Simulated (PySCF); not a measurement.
**Computed NMR parameters against published values**

Atom-mapped SMILES (the numbers label the heavy atoms): `[O:1]=[C:2]([OH:3])[c:4]1[cH:5][cH:6][cH:7][o:8]1`. Hydrogens are named by the atom that carries them.

Published estimates (parent shift plus substituent increments) and measurements: δ ¹H H(C7) 7.66; H(C5) 7.35; H(C6) 6.57 ppm (estimated from measurements, as parent shift plus tabulated substituent increment; solution, not stated per compound (mostly CDCl3 or CCl4); Pretsch, Buehlmann, Badertscher, Structure Determination of Organic Compounds, 4th ed. (2009)).

- PBE0-D3(BJ)/def2-TZVP structure
- σ from GIAO-B97-2/pcSseg-2
- program: PySCF 2.14.0 with density-fitted response routines
- no solvent model, a single conformation, non-relativistic

(1) Set the calculated values beside the experiment.

(2) How far are the unscaled ¹H shifts from the references?

## Answers

(1) 
Reference values: estimated from measurements, as parent shift plus tabulated substituent increment (solution, not stated per compound (mostly CDCl3 or CCl4); Pretsch, Buehlmann, Badertscher, Structure Determination of Organic Compounds, 4th ed. (2009)).
| atoms | quantity | reference | computed | computed, scaled |
| --- | --- | --- | --- | --- |
| H(C7) | δ ¹H | 7.66 | 7.64 | 7.31 |
| H(C5) | δ ¹H | 7.35 | 7.67 | 7.34 |
| H(C6) | δ ¹H | 6.57 | 6.73 | 6.45 |

Computed shifts are σ(ref) − σ with the named reference compound (TMS for H and C) calculated as an isolated molecule at the same level. The measured values may be among those fitted. Empirical linear scaling, fitted to shifts measured mostly in CDCl3 for H and C (δ vs TMS): ¹H (scatter 0.14 ppm rms, 0.16 ppm with the 4 outliers that the fit left out). A few per cent of atoms miss by over 2 rms, more outside the fitted compound classes. Hydrogens on heteroatoms aren't scaled, only referred to computed TMS.

(2) Mean signed difference +0.15 ppm, mean absolute 0.17 ppm over 3 comparisons; the largest is +0.32 ppm at H(C5) (hydrogen on an aromatic CH).

Run time: the B97-2/pcSseg-2 NMR shielding run behind this (12 atoms in its input) took 27 s (wall time) on one thread of AMD EPYC 9R45, with a peak memory of 1.5 GiB. The host was shared, so the time is rough.
